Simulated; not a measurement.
Molecule: Be2H2, charge 0, multiplicity 1. SMILES: [BeH][BeH]
Geometry: optimised at B3LYP-D3(BJ)/def2-TZVP.

Quantity: vertical electron affinity (to the doublet state of charge -1; a negative value means that the extra electron is unbound and the number depends on the basis; each state is the SCF solution reached for its spin), in eV. Conventions: valence correlation only, UHF/UKS for unpaired electrons, spin-orbit terms neglected. No relativistic terms. Anions need diffuse functions: plain sets have none, and the def2-D sets add few, on some elements no p functions. Basis-set limits of correlation are two-point, X^-3; Hartree-Fock from the larger set.

| level | program | vertical electron affinity (eV) |
|---|---|---|
| SVWN5/def2-TZVPD | unnamed code | 0.55 |
| PBE/def2-TZVPD | unnamed code | 0.47 |
| r2SCAN/def2-TZVPD | unnamed code | 0.47 |
| B3LYP/def2-TZVPD | unnamed code | 0.34 |
| PBE0/def2-TZVPD | unnamed code | [?] |
| BHLYP/def2-TZVPD | unnamed code | 0.12 |
| CAM-B3LYP/def2-TZVPD | unnamed code | 0.26 |
| wB97M-V/def2-TZVPD | unnamed code | [?] |
| wB97X-V/def2-TZVPD | unnamed code | [?] |
| wB97X/def2-TZVPD | unnamed code | 0.10 |
| CCSD/def2-SVPD | unnamed code | [?] |
| CCSD/def2-TZVPPD | unnamed code | 0.06 |
| CCSD/def2-QZVPPD | unnamed code | 0.06 |
| CCSD/CBS(def2-TZVPPD,def2-QZVPPD) | unnamed code | 0.10 |
| CCSD(T)/def2-SVPD | unnamed code | -0.02 |
| CCSD(T)/def2-TZVPPD | unnamed code | 0.10 |
| CCSD(T)/def2-QZVPPD | unnamed code | 0.12 |
| CCSD(T)/CBS(def2-TZVPPD,def2-QZVPPD) | unnamed code | [?] |

### Question
What belongs in the gaps?

### Answer

- PBE0/def2-TZVPD, vertical electron affinity (eV): 0.39
- wB97M-V/def2-TZVPD, vertical electron affinity (eV): 0.18
- wB97X-V/def2-TZVPD, vertical electron affinity (eV): 0.13
- CCSD/def2-SVPD, vertical electron affinity (eV): -0.05
- CCSD(T)/CBS(def2-TZVPPD,def2-QZVPPD), vertical electron affinity (eV): 0.17
